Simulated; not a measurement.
`F[SiH2]NC[SiH3]` + `O[SiH2]F` → `F[SiH2]O[SiH3]` + `CN[SiH2]F`  (ligand exchange at the Si–C bond)

Calculated with an electronic-structure code (gas phase, PBE0-D4/def2-TZVP geometries, no zero-point term in ΔE). CCSD(T)/CBS adds triple-zeta CCSD(T) − MP2 to the extrapolated MP2 energy (def2 sets, frozen cores). DFT in def2-TZVPP. B3LYP here is the variant with VWN-RPA as its local correlation; programs differ in this. Each species was taken in one conformer, which may not be the lowest.

(1) Is it downhill or uphill in electronic energy at CCSD(T)/CBS, and by how much? (Estimate.)

(2) What do these levels give: ωB97X-V, PBE, PBE0, B3LYP, HF/def2-TZVPP, SCS-MP2/def2-TZVPP? (Best estimate.)

Largest T1 diagnostic among the species: 0.011.

## Answers

(1) The program gave: Downhill: ΔE = -122.9 kJ/mol.

(2) Computed: ωB97X-V -120.9, PBE -108.2, PBE0 -115.1, B3LYP -129.8, HF/def2-TZVPP -153.4, SCS-MP2/def2-TZVPP -130.7 kJ/mol.

The D4 term adds +6.0 kJ/mol with B3LYP and +3.2 kJ/mol with PBE0; it sums over pairs of atoms, weighted by their polarisabilities, and B3LYP, whose exchange is more repulsive, gets the larger term. In def2-TZVPP, CCSD(T) changes the Hartree–Fock value by +30.5 kJ/mol (the triples alone add +4.4 kJ/mol) and MP2 changes it by +28.5 kJ/mol. From PBE to PBE0 (25 % exact exchange), in def2-TZVPP and without D4, ΔE moves by −6.8 kJ/mol.

Wall-clock times of runs on species here (6 to 13 atoms): PBE0-D4/def2-TZVPP single point (4 runs), 1.4 to 3.8 s each on 2 to 4 threads; PBE0-D4/def2-TZVP vibrational analysis (3 runs), 38 s to 3.2 min each on 2 threads. They ran on AMD EPYC 7R13 or Intel Xeon 6975P-C (where recorded). Some hosts were shared, so the times are rough. The program was a development build.
